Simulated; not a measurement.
Species: the roentgenium anion Rg0.25-. Configuration: [Rn] 5f14 6d9.75 7s1.5 (fractional occupations, a model configuration).

All-electron calculation, scalar-relativistic Kohn-Sham, PBE, spin-unpolarised, spherical densities, finite nucleus; Fermi nuclear charge, rms radius 6.05 fm (estimated from 0.836 A^(1/3) + 0.57 fm). Program: a radial shooting solver on a logarithmic mesh with Libxc functionals.

Energy parts (eV):
part                       energy
total                 -1245770.89
kinetic                1635547.77
electron-nucleus      -3308771.78
Hartree                 445711.02
exchange-correlation    -18257.90

Orbitals (lengths in bohr, moments of r in powers of bohr):
orbital  occ.  eigenvalue (eV)      <r^4>       <r>      <r^2>
1s          2        -187478.7  6.596e-08  0.009982  0.0001453
2s          2        -37985.53  8.079e-06   0.04190   0.002114
2p          6        -28730.77  9.642e-06   0.04205   0.002181
3s          2        -10146.26  0.0002874    0.1093    0.01374
3p          6        -7673.776  0.0004212    0.1187    0.01639
3d         10        -6141.567  0.0003394    0.1095    0.01399
4s          2        -2874.517   0.005375    0.2332    0.06143
4p          6        -2074.199   0.008655    0.2612    0.07744
4d         10        -1491.051    0.01054    0.2697    0.08355
4f         14        -945.4535   0.009656    0.2564    0.07576
5s          2        -731.1515    0.07851    0.4614     0.2380
5p          6        -465.8385     0.1429    0.5331     0.3188
5d         10        -254.7471     0.2478    0.6026     0.4112
5f         14         -61.5051     0.6549    0.7298     0.6209
6s          2        -124.1908      1.425    0.9506      1.007
6p          6         -54.4250      3.800     1.198      1.609
6d       9.75          -4.6003      34.77     1.868      4.162
7s        1.5          -6.5770      99.47     2.603      7.756

The highest occupied level is 6d at -4.600 eV. The density falls to 0.001 e/bohr^3 at r = 4.45 bohr.

Time and hardware: the run behind this took 0.19 s of wall time on one thread (processor not recorded).
